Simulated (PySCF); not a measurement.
AlH6NO2Si, SMILES [Al]([OH])([SiH2]N)[OH]. Atoms are numbered in the order given.

```xyz
11

Si    -1.2930    -0.7632     0.4162
N     -2.3462     0.6208     0.2474
Al     0.9223     0.0519    -0.1441
O      2.3280    -0.7134     0.4423
O      0.9412     1.4233    -1.1634
H     -1.3790    -1.2532     1.8273
H     -1.6526    -1.9614    -0.4252
H     -3.3443     0.5255     0.4155
H     -2.1776     1.2474    -0.5348
H      3.2552    -0.5061     0.3030
H      1.6811     1.9332    -1.5031
```
Charge 0, spin multiplicity 1.

The structure is a stationary point at B3LYP-D3(BJ)/def2-SVP. The structure was generated by enumeration; whether it is a known compound was not checked. One conformer was computed; it need not be the lowest.

Level of theory: PBE/def2-TZVP in PySCF.

Atomic charges (e):

```csv
atom,meta-Löwdin,Mulliken,Löwdin,IAO
Si1,0.36,0.09,0.04,0.43
N2,-0.71,(withheld),-0.28,-0.83
Al3,0.89,0.54,-0.13,0.99
O4,-0.75,-0.51,-0.11,-0.80
O5,-0.76,-0.52,-0.12,-0.80
H6,-0.08,-0.03,-0.02,-0.11
H7,-0.11,-0.05,-0.03,-0.14
H8,0.23,(withheld),0.15,0.26
H9,0.24,(withheld),0.16,0.27
H10,0.34,(withheld),0.17,0.36
H11,0.34,(withheld),0.17,0.36
```

**Question.** What belongs in the gaps? (An estimate is asked for; the answer gives what the named calculation found.)

**Answer.** 
- N2, Mulliken: -0.58
- H8, Mulliken: 0.22
- H9, Mulliken: 0.24
- H10, Mulliken: 0.30
- H11, Mulliken: 0.30
